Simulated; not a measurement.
Consider the cleavage of the B–B bond: `CBBOC` + HBr → `COBBr` + `BC`.

Calculated with an electronic-structure code (gas phase, PBE0-D4/def2-TZVP geometries, no zero-point term in ΔE). CBS: MP2 limit from def2 TZ/QZ plus the TZ coupled-cluster correction, frozen cores. This one scheme is used for every species. Functionals use def2-TZVPP. For Br outer-core shells are correlated without core-valence functions, which leaves a few kJ/mol of doubt a bond. Scalar relativity is left out up to krypton. One conformer a species, not always the lowest.

CCSD(T)/CBS gives -27.0 kcal/mol.

Another level gave -25.9 kcal/mol. Which?
A. MP2/def2-TZVPP
B. PBE0/def2-TZVPP
C. LDA (SPW92)/def2-TZVPP
D. BHLYP-D4/def2-TZVPP

B. PBE0 -25.9, BHLYP-D4 -27.2, LDA (SPW92) -23.8, MP2/def2-TZVPP -29.3 kcal/mol.

Largest T1 diagnostic among the species: 0.013.

From BLYP to BHLYP (50 % exact exchange), in def2-TZVPP and without D4, ΔE moves by −1.9 kcal/mol. Leaving LDA and LC-ωPBE aside and taking each functional with its dispersion term where it has one, the values, not all of them listed here, spread over 3.5 kcal/mol, from PBE-QIDH to revPBE-D4. LDA lies +1.0 kcal/mol from PBE without D4.

CCSD(T)/CBS has its own doubt, a few kJ/mol and more with outer-core shells, so smaller differences from it don't rank the levels.

Wall-clock times of runs on species here (2 to 13 atoms): revPBE-D4/def2-TZVPP single point (4 runs), 0.59 to 2 s each; PBE0-D4/def2-TZVP vibrational analysis (4 runs), 3.5 s to 2.5 min each. They ran on 2 to 4 threads of AMD EPYC 7R13 (where recorded). Some hosts were shared with other jobs. The program was a development build.
